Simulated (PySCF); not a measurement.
Gas-phase equilibrium of 1 mol NF3, 0.59 mol H2O at 800 K and 0.0100 bar, among 26 species (NH, O2, F2, N2, O, NO, F, HO2, HOF, H2O, H, FO, H2O2, O3, HF, H2, N2H2, NH2OH, N, N2O, NH3, F2O, NO2, NF3, NH2, OH). Only gases are allowed; each row takes one source of thermochemistry for all species, and Cantera finds the minimum.

Method: PySCF energies (xtb for GFN2) plus ideal-gas RRHO corrections (1 bar). 'Table' is the NASA 1993 thermochemical table (part measured, part estimated). After a fit of one offset per element over all species, the range-separated, M06-2X, PBE0/def2-QZVP and CCSD(T)/def2-TZVPP enthalpies, where run, lie to one side of the table for NF3 (-20 kJ/mol): a fault of the table's entry, another state or a shared error of the levels is possible; this was not checked at source. † marks an energy on the PBE0/def2-TZVP geometry and frequencies; other levels use their own. CCSD(T) freezes the core. 6-31G* has spherical d functions here. Open shells (unrestricted) among the columns below: O2 (multiplicity 3), F (multiplicity 2, electronic degeneracy 6), NO2 (multiplicity 2); the rest are closed-shell singlets. GFN2 has no spin-polarisation term. Spin-orbit splitting is ignored; it lowers the true energy and changes the entropy of F. B3LYP is the form with VWN-RPA correlation. CCSD(T) isn't extrapolated to the basis-set limit. The harmonic model lacks anharmonicity and excited electronic states, which grow with temperature; levels with a mode under 35 cm⁻¹ are left out.

Molecules larger than those listed are left out. Also missing: (HF)n, which can matter at low temperature or high pressure. Table species left out: FO2, HNO, HNO2, HNO3, H2F2, H3F3, H4F4, NF, NF2, NO3, N2H4.

Mole fractions:

```tsv
thermochemistry	x HF	x F2	x NF3	x F	x N2	x O2	x N2O	x NO2
table	0.40	0.27	0.012	0.043	0.17	0.10	3.1e-12	1.4e-8
B3LYP/6-31G*	0.48	0.096	0.18	0.012	0.11	0.12	2.3e-11	4.5e-8
BLYP/def2-TZVP†	0.42	0.27	0.040	0.0027	0.16	0.11	2.0e-10	6.0e-7
CCSD(T)/def2-TZVPP†	0.37	0.19	0.0039	0.19	0.16	0.093	<1e-12	2.6e-9
GFN2-xTB	0.50	0.20	0.12	0.00079	<1e-12	6.3e-12	0.11	0.067
PBE/def2-SVP	0.51	0.0091	0.26	4.2e-5	0.089	0.13	7.2e-8	9.0e-5
PBE0/def2-QZVP†	0.49	0.017	0.23	0.043	0.095	0.12	9.9e-11	1.8e-7
```
The most sensitive of these is N2: it spans a factor of 10^11.2 over these rows; at this temperature one factor of ten is RT ln 10 = 15 kJ/mol.
